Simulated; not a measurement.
Reaction (ligand exchange at the Si–C bond): `CC[SiH2][AlH2]` + NH₃ → `N[SiH2][AlH2]` + `CC`

Program: an electronic-structure code. Geometries: PBE0-D4/def2-TZVP. ΔE: electronic, gas phase. CCSD(T)/CBS adds triple-zeta CCSD(T) − MP2 to the extrapolated MP2 energy (def2 sets, frozen cores). This one scheme is used for every species. Functionals use def2-TZVPP. B3LYP here is the variant with VWN-RPA as its local correlation; programs differ in this. Each species was taken in one conformer, which may not be the lowest.

`CC[SiH2][AlH2]`:

```xyz
13

C     0.292    1.659    0.506
C    -0.915    0.727    0.485
Si   -0.436   -1.099    0.406
Al    0.920   -1.681   -1.561
H     0.897    1.549   -0.399
H    -0.008    2.708    0.569
H     0.941    1.452    1.361
H    -1.555    0.954   -0.374
H    -1.533    0.882    1.375
H     0.326   -1.449    1.645
H    -1.669   -1.947    0.430
H     1.497   -3.152   -1.752
H     1.243   -0.604   -2.690
```

NH₃:

```xyz
4

N     0.074   -0.048    0.268
H    -0.783    0.488    0.205
H     0.786    0.471   -0.231
H    -0.077   -0.910   -0.242
```

`N[SiH2][AlH2]`:

Z-matrix (Å, degrees):
```
Si
Al 1 2.457
N 1 1.731 2 109.3
H 1 1.503 2 109.4 3 -126.4
H 1 1.493 2 111.4 3 118.8
H 2 1.590 1 121.3 3 -164.1
H 2 1.593 1 120.4 3 16.9
H 3 1.008 1 120.2 2 178.6
H 3 1.007 1 119.2 2 -39.1
```

`CC`:

Z-matrix (Å, degrees):
```
C
C 1 1.519
H 1 1.093 2 111.4
H 1 1.093 2 111.4 3 120.0
H 1 1.093 2 111.4 3 -120.0
H 2 1.093 1 111.4 3 180.0
H 2 1.093 1 111.4 3 -60.0
H 2 1.093 1 111.4 3 60.0
```

| species | B3LYP-D4 energy (Eh) |
| --- | --- |
| `CC[SiH2][AlH2]` | -613.64429 |
| NH₃ | -56.58929 |
| `N[SiH2][AlH2]` | -590.38184 |
| `CC` | -79.87051 |

Q: Work out ΔE.

A: ΔE = (-590.38184) + (-79.87051) − (-613.64429) − (-56.58929) = -0.01877 Eh = -49.3 kJ/mol. CCSD(T)/CBS gives -45.4 kJ/mol.

Largest T1 diagnostic among the species: 0.011.

The D4 term adds +6.3 kJ/mol with B3LYP and +3.7 kJ/mol with PBE0; it sums over pairs of atoms, weighted by their polarisabilities, and B3LYP, whose exchange is more repulsive, gets the larger term. In def2-TZVPP, CCSD(T) changes the Hartree–Fock value by +19.4 kJ/mol (the triples alone add +2.9 kJ/mol) and MP2 changes it by +18.3 kJ/mol.

Wall times of runs on species here (4 to 13 atoms): PBE0-D4/def2-TZVPP single point (4 runs), 0.46 to 3.4 s each on 2 to 4 threads; B3LYP-D4/def2-TZVPP single point (4 runs), 0.83 to 5.5 s each on 2 to 4 threads; PBE0-D4/def2-TZVP relaxation (4 runs), 2.4 to 33 s each on 2 to 4 threads; PBE0-D4/def2-TZVP vibrational analysis (3 runs), 7.5 to 69 s each on 2 threads; CCSD(T)/def2-TZVPP single point (4 runs), 1.6 s to 2 min each on 2 to 4 threads. They ran on various AMD EPYC and Arm Neoverse processors (where recorded). Some hosts were shared, so the times are rough. The program was a development build.
